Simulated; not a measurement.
The numbers below are computed, except where a source is named.
Initial-state core-level shifts of the berkelium ion Bk+ when its valence configuration changes from [Rn] 5f9 7s1. Level of theory: Dirac Kohn-Sham, PBE, spin-unpolarised, spherical densities, finite nucleus; open shells fill j = l - 1/2 first; Fermi nuclear charge, rms radius 5.82 fm (estimated from 0.836 A^(1/3) + 0.57 fm) (a radial shooting solver on a logarithmic mesh with Libxc functionals). Shifts are changes of the shell-averaged eigenvalues in eV (positive: less bound); the change of the density at the nucleus, which sets a Mossbauer isomer shift, is in e/bohr^3, on a base of 9.453e+06.

| valence | 2p | 4f | 5p | 5d | density at nucleus |
|---|---|---|---|---|---|
| 5f8.5 7s1 7p0.5 | -3.530 | -3.678 | -3.623 | -3.545 | +102.8 |
| 5f8 6d1 7s1 | -4.684 | -5.032 | -4.874 | -4.671 | +154.3 |
| 5f7 6d2 7s1 | -9.743 | -10.493 | -10.080 | -9.611 | +328.8 |
| 5f9 6d1 | +1.120 | +1.094 | +1.118 | +1.146 | -253.6 |
| 5f10 | +4.962 | +5.216 | +5.173 | +5.068 | -348.5 |
| 5f8.5 6d0.5 7s1 | -2.289 | -2.456 | -2.388 | -2.294 | +74.2 |
| 5f7 7s1 7p2 | -15.318 | -15.987 | -15.579 | -15.147 | +494.8 |
| 5f8 7s2 | -6.222 | -6.535 | -6.394 | -6.215 | +475.7 |
| 5f6 7s1 7p3 | -24.657 | -25.702 | -24.886 | -24.124 | +784.1 |

Run times: 10 timed runs behind this took 0.27 to 0.31 s of wall time each (median 0.29 s), on one thread (processor not recorded).
